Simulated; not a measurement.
Results of a calculation; reference values are marked as such.
All-electron atom: neutral polonium in [Hg] 6p3 6d1 (not the ground configuration). Code: a radial shooting solver on a logarithmic mesh with Libxc functionals. Model: Dirac Kohn-Sham, PBE, spin-unpolarised, spherical densities, finite nucleus; open shells are shared between the two j in proportion to 2j + 1; Fermi nuclear charge, rms radius 5.5628 fm.

Normalised radial functions P(r) = r R(r) (large component), r in bohr:

r            6s1/2    6p3/2
0.0005966   0.0274   0.0002
0.0008416   0.0351   0.0004
0.001187    0.0445   0.0008
0.001661    0.0553   0.0015
0.002343    0.0676   0.0029
0.003305    0.0798   0.0053
0.004662    0.0896   0.0096
0.006577    0.0926   0.0171
0.009277    0.0823   0.0291
0.01298     0.0522   0.0468
0.01831    -0.0034   0.0705
0.02583    -0.0763   0.0942
0.03644    -0.1348   0.1031
0.05139    -0.1231   0.0727
0.0725     -0.0021  -0.0121
0.1014      0.1596  -0.1140
0.1431      0.1765  -0.1336
0.2019     -0.0673   0.0129
0.2847     -0.2836   0.1926
0.4016     -0.0579   0.1229
0.5665      0.3720  -0.1859
0.7928      0.3087  -0.3191
1.118      -0.3107  -0.0225
1.577      -0.7923   0.4488
2.225      -0.7242   0.6837
3.139      -0.3628   0.5656
4.392      -0.1022   0.2959
6.195      -0.0135   0.0925
8.739      -0.0007   0.0160
12.33      0.0000   0.0012
17.39      0.0000   0.0000
24.53      0.0000   0.0000

6s1/2: eigenvalue -20.842 eV, 5 radial nodes at r = 0.0180, 0.0728, 0.187, 0.420, 0.958 bohr, <r> = 2.02 bohr, 90 % of the charge inside 2.93 bohr. 6p3/2: eigenvalue -8.305 eV, 4 radial nodes at r = 0.0697, 0.198, 0.466, 1.14 bohr, <r> = 2.76 bohr, 90 % of the charge inside 4.10 bohr.

Time and hardware: the calculation behind this needed 0.29 s (wall time) on one thread (processor not recorded).
